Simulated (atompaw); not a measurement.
## Pseudopotential generation for In (Z = 49): PAW (atompaw), LDA (PW92), scalar-relativistic.

* Element: indium
* Generator: atompaw 4.2.0.5
* Type: PAW
* Functional: LDA (PW92)
* Relativity: scalar-relativistic
* Frozen core: [Kr]
* Valence charge: 13
* Reference configuration: 4d10 5s1.75 5p1.25
* Partial waves: 5s (bound): rc 3.00 bohr; 5s channel at -0.25 Ry: rc 3.00 bohr; 5p (bound): rc 3.00 bohr; 5p channel at 0.15 Ry: rc 3.00 bohr; 4d (bound): rc 1.75 bohr; 4d channel at -0.7 Ry: rc 1.75 bohr
* Local potential: bessel scheme, radius 2.15 bohr
* Core correction: smooth core density matched at 2.60 bohr
* Augmentation charge: besselshape compensation charge, radius 2.55 bohr; PAW radius 3.00 bohr; waves and projectors: custom rrkj gramschmidtortho

(1) Estimate the cutoffs (Ry, on a coarse ladder) from which the occupation-weighted sum of valence levels, in a spherical-Bessel basis at the reference potential, stays within 10 and 1 mRy of its value at 400 Ry.

(2) What does a ghost test show?

(3) Is the overlap operator S = 1 + Σ q|β⟩⟨β| positive definite (Bessel basis up to 400 Ry)?

(4) Which valence shell sets the plane-wave cutoff?

Results:

(1) 40 Ry and 60 Ry.

(2) No extra level below or beside the all-electron valence levels (s, p, d, f tested).

(3) Yes: its lowest eigenvalue is 0.36 (s channel).

(4) 4d: its level needs 40 Ry to come within 1 mRy, against 6 Ry for 5s.

Time and hardware: the atompaw run behind this took 3.7 s of wall time on one thread (processor not recorded).
